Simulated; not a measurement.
# Match the barriers

Saddle point of CH5BCl2O, singlet (CH₃BCl₂ ([CH3][B]([Cl])[Cl]) + H₂O → BHCl₂O ([OH][B]([Cl])[Cl]) + CH₄; bonds formed: C2–H5; dative contacts that become bonds: B1–O6; bonds broken: B1–C2, H5–O6), PBE0-D4/def2-TZVP structure:

```json
{"atom": "B1", "x (Å)": "-0.6139", "y (Å)": "0.1120", "z (Å)": "-0.4266"}
{"atom": "C2", "x (Å)": "0.9938", "y (Å)": "0.3809", "z (Å)": "0.2811"}
{"atom": "Cl3", "x (Å)": "-0.4304", "y (Å)": "-0.8385", "z (Å)": "-1.9638"}
{"atom": "Cl4", "x (Å)": "-1.4556", "y (Å)": "1.6902", "z (Å)": "-0.5606"}
{"atom": "H5", "x (Å)": "0.0164", "y (Å)": "-0.4550", "z (Å)": "0.7391"}
{"atom": "O6", "x (Å)": "-1.2015", "y (Å)": "-0.7725", "z (Å)": "0.6747"}
{"atom": "H7", "x (Å)": "1.3443", "y (Å)": "0.8907", "z (Å)": "-0.6156"}
{"atom": "H8", "x (Å)": "1.0236", "y (Å)": "1.0878", "z (Å)": "1.1107"}
{"atom": "H9", "x (Å)": "1.7030", "y (Å)": "-0.4420", "z (Å)": "0.4356"}
{"atom": "H10", "x (Å)": "-1.3797", "y (Å)": "-1.6535", "z (Å)": "0.3255"}
```

Program: an electronic-structure code. Basis: def2-TZVPP, with def2-QZVPP for the basis limit. Cores are frozen in the correlated methods. Extrapolation: Hartree–Fock as exp(−7.88 √X), correlation as X^−2.97. Four methods, as single points on the PBE0-D4 structures, gave these electronic barriers from the start structure: 105.9, 135.2, 150.5, 199.2 kJ/mol.

Q: The methods were, in alphabetical order, CCSD(T), HF, PBE0-D4, SPW92. Which gave which? (Judge from chemistry; the calculation decides.)

A: By the calculation: SPW92 105.9; PBE0-D4 135.2; CCSD(T) 150.5; HF 199.2 kJ/mol. For comparison, CCSD(T) at an estimated basis limit (MP2 extrapolated from triple and quadruple zeta, plus CCSD(T) − MP2 in triple zeta) gives 151.1 kJ/mol.

T1 diagnostic: at most 0.011.

The step is the kind of ligand exchange by which a precursor binds to a hydroxyl group, or is hydrolysed, in atomic layer deposition of oxides.

Labels in which every atom is bracketed show which atoms are joined, not bond orders.

For scale, one of the runs: CCSD(T)/def2-TZVPP, 247 basis functions, launched by `dft run in.yaml --threads 4 --pin off --events-out ev --progress --plain --max-ram 9574MiB`. Time: 3.4 min of wall clock on 4 CPU threads of an Intel Xeon; the host was shared. Peak host memory: 5.1 GiB.
